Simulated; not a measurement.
Values are calculated unless marked as measured or tabulated.
All-electron atom: Xe2+ in [Kr] 4d10 5s2 5p3.5 6s0.5 (fractional occupations, a model configuration). Code: a radial shooting solver on a logarithmic mesh with Libxc functionals. Model: Dirac Kohn-Sham, PW91, spin-unpolarised, spherical densities, point nucleus; open shells fill j = l - 1/2 first.

Spin-orbit splittings of the eigenvalues, e(l+1/2) - e(l-1/2), with zeta = 2 splitting/(2l+1) and mean radii in bohr:

shell  occ.  splitting (eV)  zeta (eV)  <r> j=l-1/2  <r> j=l+1/2
2p        6           324.8      216.5      0.09619       0.1020
3p        6           61.68      41.12       0.2962       0.3078
3d       10           13.04      5.215       0.2787       0.2824
4p        6           12.33      8.220       0.7454       0.7732
4d       10           1.997     0.7988       0.8679       0.8786
5p      3.5           1.600      1.067        2.012        2.088

The run behind this took 0.14 s of wall time on one thread (processor not recorded).
